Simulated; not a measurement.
Ra2+, 86 electrons, occupied as [Rn]. All-electron calculation, Dirac Kohn-Sham, PBE, spin-unpolarised, spherical densities, point nucleus. Program: a radial shooting solver on a logarithmic mesh with Libxc functionals.

Normalised radial functions P(r) = r R(r) (large component), r in bohr:

r	5p3/2	6p1/2	7s1/2
0.000785	0.0016	0.0060	0.0188
0.001072	0.0028	0.0081	0.0231
0.001477	0.0050	0.0110	0.0283
0.002018	0.0088	0.0150	0.0338
0.002779	0.0155	0.0209	0.0395
0.003827	0.0272	0.0295	0.0444
0.005228	0.0460	0.0415	0.0471
0.007199	0.0771	0.0588	0.0454
0.009835	0.1231	0.0811	0.0366
0.01354	0.1893	0.1087	0.0178
0.0185	0.2682	0.1356	-0.0107
0.02548	0.3433	0.1509	-0.0450
0.03509	0.3649	0.1325	-0.0695
0.04794	0.2667	0.0604	-0.0617
0.06602	-0.0008	-0.0685	-0.0065
0.09019	-0.3457	-0.1884	0.0706
0.1242	-0.5087	-0.1829	0.0978
0.1711	-0.1782	0.0241	0.0080
0.2337	0.4703	0.2647	-0.1208
0.3218	0.7165	0.2191	-0.1027
0.4396	0.0500	-0.1661	0.0929
0.6055	-0.9681	-0.4489	0.2033
0.8338	-1.2887	-0.1631	0.0015
1.139	-0.8323	0.4595	-0.2810
1.569	-0.2882	0.8444	-0.2576
2.143	-0.0538	0.7317	0.1212
2.951	-0.0042	0.3706	0.5206
4.032	-0.0001	0.1119	0.5857
5.552	0.0000	0.0165	0.3387
7.646	0.0000	0.0010	0.0980
10.45	0.0000	0.0000	0.0134

5p3/2: eigenvalue -161.42 eV, 3 radial nodes at r = 0.0660, 0.187, 0.446 bohr, <r> = 0.849 bohr, 90 % of the charge inside 1.21 bohr. 6p1/2: eigenvalue -32.865 eV, 4 radial nodes at r = 0.0564, 0.166, 0.390, 0.909 bohr, <r> = 1.90 bohr, 90 % of the charge inside 2.74 bohr. 7s1/2 (empty): eigenvalue -12.570 eV, 6 radial nodes at r = 0.0166, 0.0678, 0.174, 0.385, 0.835, 1.97 bohr, <r> = 3.93 bohr, 90 % of the charge inside 5.56 bohr.

Time and hardware: the calculation behind this took 0.22 s (wall time) on one thread (processor not recorded).
